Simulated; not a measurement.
The same molecule with X = Mg, Zn, Cd. PBE0-D4/def2-TZVP geometries, multiplicity 1. Each molecule was computed in one conformer, which needn't be the lowest.

Elements past krypton have def2 core potentials. Outer-core shells of Cd, Mg are correlated without core-valence functions. Scalar relativity is left out up to krypton. Spin–orbit coupling is left out.

```
 X         molecule  vertical ionisation energy (CCSD(T)/def2-TZVPP) / eV  mean X–N bond length / Å  mean X–O bond length / Å  HOMO–LUMO gap (PBE/def2-TZVPP) / eV  HOMO energy (ωB97M-V/def2-TZVPP) / eV  LUMO energy (ωB97M-V/def2-TZVPP) / eV
Mg  `[NH2][Mg][OH]`                                                  8.84                     1.882                     1.770                                 3.34                                  -8.71                                   0.35
Cd  `[NH2][Cd][OH]`                                                  9.32                     2.001                     1.964                                 3.92                                  -9.40                                   0.59
```

(1) Give the row for X = Zn, `[NH2][Zn][OH]`. (Best estimate.)

## Answers

(1) The program gave:
```tsv
X	molecule	vertical ionisation energy (CCSD(T)/def2-TZVPP) / eV	mean X–N bond length / Å	mean X–O bond length / Å	HOMO–LUMO gap (PBE/def2-TZVPP) / eV	HOMO energy (ωB97M-V/def2-TZVPP) / eV	LUMO energy (ωB97M-V/def2-TZVPP) / eV
Zn	`[NH2][Zn][OH]`	9.53	1.810	1.771	4.24	-9.49	0.81
```

From Mg to Cd the vertical ionisation energy (CCSD(T)/def2-TZVPP) isn't monotonic: highest at Zn, lowest at Mg; the mean X–N bond length isn't monotonic: highest at Cd, lowest at Zn; the mean X–O bond length rises at each step, by 0.194 Å in all; the HOMO–LUMO gap (PBE/def2-TZVPP) isn't monotonic: highest at Zn, lowest at Mg; the HOMO energy (ωB97M-V/def2-TZVPP) isn't monotonic: highest at Mg, lowest at Zn; the LUMO energy (ωB97M-V/def2-TZVPP) isn't monotonic: highest at Zn, lowest at Mg. Bonds lengthen as the atom grows down the group.

Wall times of runs on species here (6 atoms): PBE0-D4/def2-TZVPP single point (3 runs), 0.6 to 2.3 s each on 2 to 4 threads; CCSD(T)/def2-TZVPP single point (2 runs), 5 to 6 s each on 2 threads, plus one NVIDIA H100 GPU for one of the runs; wB97M-V/def2-TZVPP single point (3 runs), 2.2 to 8.5 s each on 2 to 4 threads; PBE0-D4/def2-TZVP vibrational analysis (3 runs), 16 to 65 s each on 2 to 4 threads. The processor was AMD EPYC 7R13 (where recorded). Some hosts and some GPUs were shared, so the times are rough. The program was a development build.
